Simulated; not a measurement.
Species: neutral californium. Configuration: [Rn] 5f10 7s2. All-electron calculation, Dirac Kohn-Sham, HCTH/407, spin-unpolarised, spherical densities, point nucleus; open shells fill j = l - 1/2 first. Program: a radial shooting solver on a logarithmic mesh with Libxc functionals.

Unscreened Slater integrals over Kohn-Sham orbitals (hartree). Large and small components are both included. Empty in this configuration: 7p1/2.

integral,value
"F0(5f7/2,5f7/2)",0.75711
"F2(5f7/2,5f7/2)",0.36693
"F4(5f7/2,5f7/2)",0.23714
"F6(5f7/2,5f7/2)",0.17332
"F0(5f7/2,7s1/2)",0.28970
"G3(5f7/2,7s1/2)",0.015662
"F0(5f7/2,5f5/2)",0.77169
"F2(5f7/2,5f5/2)",0.37497
"F4(5f7/2,5f5/2)",0.24266
"G2(5f7/2,5f5/2)",0.37438
"G4(5f7/2,5f5/2)",0.24236
"G6(5f7/2,5f5/2)",0.17726
"F0(5f7/2,6p3/2)",0.58893
"F2(5f7/2,6p3/2)",0.25160
"G2(5f7/2,6p3/2)",0.16447
"G4(5f7/2,6p3/2)",0.12013
"F0(5f7/2,7p1/2)",0.20698
"G4(5f7/2,7p1/2)",0.0055184
"F0(7s1/2,7s1/2)",0.22537
"F0(7s1/2,5f5/2)",0.29062
"G3(7s1/2,5f5/2)",0.014102
"F0(7s1/2,6p3/2)",0.28160
"G1(7s1/2,6p3/2)",0.031879
"F0(7s1/2,7p1/2)",0.18178
"G1(7s1/2,7p1/2)",0.10585
"F0(5f5/2,5f5/2)",0.78696
"F2(5f5/2,5f5/2)",0.38378
"F4(5f5/2,5f5/2)",0.24878
"F0(5f5/2,6p3/2)",0.59555
"F2(5f5/2,6p3/2)",0.24983
"G2(5f5/2,6p3/2)",0.15722
"G4(5f5/2,6p3/2)",0.11581
"F0(5f5/2,7p1/2)",0.20732
"G2(5f5/2,7p1/2)",0.0058000
"F0(6p3/2,6p3/2)",0.51912
"F2(6p3/2,6p3/2)",0.28188
"F0(6p3/2,7p1/2)",0.20382
"G2(6p3/2,7p1/2)",0.0082783
"F0(7p1/2,7p1/2)",0.15810

The calculation behind this took 0.24 s (wall time) on one thread of Arm Neoverse V2. The host was shared with other jobs.
